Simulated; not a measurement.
Reactions of AlCl2GeH3, SMILES `[Cl][Al]([Cl])[GeH3]`.

Computed with an electronic-structure code on PBE0-D4/def2-TZVP structures; ΔE is electronic, products minus reactants. CCSD(T)/CBS adds triple-zeta CCSD(T) − MP2 to the extrapolated MP2 energy (def2 sets, frozen cores). This one scheme is used for every species. DFT in def2-TZVPP. For Ge outer-core shells are correlated without core-valence functions, which leaves a few kJ/mol of doubt a bond. Scalar relativity is left out up to krypton. Each species was taken in one conformer, which may not be the lowest.

```json
{"reaction": "`[Cl][Al]([Cl])[GeH3]` + `N[SiH2][SiH3]` → `[SiH3][SiH2][NH][GeH3]` + `[Cl][AlH][Cl]`", "MP2/CBS(def2) (kcal/mol)": "4.7", "PBE0-D4 (kcal/mol)": "8.4", "B2PLYP (kcal/mol)": "5.6", "PBE-D4 (kcal/mol)": "9.3", "CCSD(T)/CBS(def2) (kcal/mol)": "5.7"}
{"reaction": "`[Cl][Al]([Cl])[GeH3]` + `CC(F)F` → `C[C](F)(F)[GeH3]` + `[Cl][AlH][Cl]`", "MP2/CBS(def2) (kcal/mol)": "17.3", "PBE0-D4 (kcal/mol)": "19.7", "B2PLYP (kcal/mol)": "18.0", "PBE-D4 (kcal/mol)": "18.9", "CCSD(T)/CBS(def2) (kcal/mol)": "17.6"}
{"reaction": "`[Cl][Al]([Cl])[GeH3]` + `NB(O)F` → `NB(F)[O][GeH3]` + `[Cl][AlH][Cl]`", "MP2/CBS(def2) (kcal/mol)": "-0.9", "PBE0-D4 (kcal/mol)": "2.7", "B2PLYP (kcal/mol)": "-1.7", "PBE-D4 (kcal/mol)": "3.5", "CCSD(T)/CBS(def2) (kcal/mol)": "-0.1"}
{"reaction": "`[Cl][Al]([Cl])[GeH3]` + CH₃NH₂ → `C[NH][Al]([Cl])[Cl]` + GeH₄", "MP2/CBS(def2) (kcal/mol)": "-15.9", "PBE0-D4 (kcal/mol)": "-12.4", "B2PLYP (kcal/mol)": "-15.5", "PBE-D4 (kcal/mol)": "-11.6", "CCSD(T)/CBS(def2) (kcal/mol)": "-14.6"}
{"reaction": "`[Cl][Al]([Cl])[GeH3]` + H₂ → `[Cl][AlH][GeH3]` + HCl", "MP2/CBS(def2) (kcal/mol)": "38.4", "PBE0-D4 (kcal/mol)": "35.0", "B2PLYP (kcal/mol)": "35.2", "PBE-D4 (kcal/mol)": "35.0", "CCSD(T)/CBS(def2) (kcal/mol)": "35.9"}
{"reaction": "`[Cl][Al]([Cl])[GeH3]` + H₂ → `[Cl][AlH][Cl]` + GeH₄", "MP2/CBS(def2) (kcal/mol)": "4.3", "PBE0-D4 (kcal/mol)": "4.5", "B2PLYP (kcal/mol)": "1.8", "PBE-D4 (kcal/mol)": "5.8", "CCSD(T)/CBS(def2) (kcal/mol)": "3.6"}
{"reaction": "`[Cl][Al]([Cl])[GeH3]` + H–F → `[F][Al]([Cl])[GeH3]` + HCl", "MP2/CBS(def2) (kcal/mol)": "-3.6", "PBE0-D4 (kcal/mol)": "-3.5", "B2PLYP (kcal/mol)": "-6.3", "PBE-D4 (kcal/mol)": "-4.4", "CCSD(T)/CBS(def2) (kcal/mol)": "-4.6"}
{"reaction": "`[Cl][Al]([Cl])[GeH3]` → `[Cl][AlH][Cl]` + `[GeH2]`", "MP2/CBS(def2) (kcal/mol)": "51.8", "PBE0-D4 (kcal/mol)": "51.8", "B2PLYP (kcal/mol)": "46.1", "PBE-D4 (kcal/mol)": "50.1", "CCSD(T)/CBS(def2) (kcal/mol)": "48.8"}
{"reaction": "`[Cl][Al]([Cl])[GeH3]` + `OBF` → `FB[O][GeH3]` + `[Cl][AlH][Cl]`", "MP2/CBS(def2) (kcal/mol)": "1.7", "PBE0-D4 (kcal/mol)": "5.3", "B2PLYP (kcal/mol)": "1.0", "PBE-D4 (kcal/mol)": "6.2", "CCSD(T)/CBS(def2) (kcal/mol)": "2.5"}
{"reaction": "`[Cl][Al]([Cl])[GeH3]` + `CN[SiH2]F` → `C[N]([GeH3])[SiH2]F` + `[Cl][AlH][Cl]`", "MP2/CBS(def2) (kcal/mol)": "4.7", "PBE0-D4 (kcal/mol)": "9.2", "B2PLYP (kcal/mol)": "6.7", "PBE-D4 (kcal/mol)": "9.9", "CCSD(T)/CBS(def2) (kcal/mol)": "6.0"}
```

Largest T1 diagnostic: 0.013, for `OBF`.

Wall-clock times of runs on species here (2 to 13 atoms): PBE-D4/def2-TZVPP single point (21 runs), 0.1 to 7 s each on 2 to 4 threads, plus one NVIDIA H100 GPU for one of the runs; PBE0-D4/def2-TZVPP single point (21 runs), 0.05 to 11 s each on 2 to 4 threads, plus one NVIDIA H100 GPU for one of the runs; CCSD(T)/def2-TZVPP single point (21 runs), 0.1 s to 5.4 min each on 2 to 4 threads, plus one NVIDIA H100 GPU for 4 of the runs; PBE0-D4/def2-TZVP relaxation (21 runs), 0.15 to 42 s each on 2 to 4 threads, plus one NVIDIA H100 GPU for 2 of the runs; PBE0-D4/def2-TZVP vibrational analysis (18 runs), 0.15 s to 3.2 min each on 2 to 4 threads, plus one NVIDIA H100 GPU for 2 of the runs. They ran on various AMD EPYC, Arm Neoverse and Intel Xeon processors (where recorded). Some hosts and some GPUs were shared with other jobs. The program was a development build.
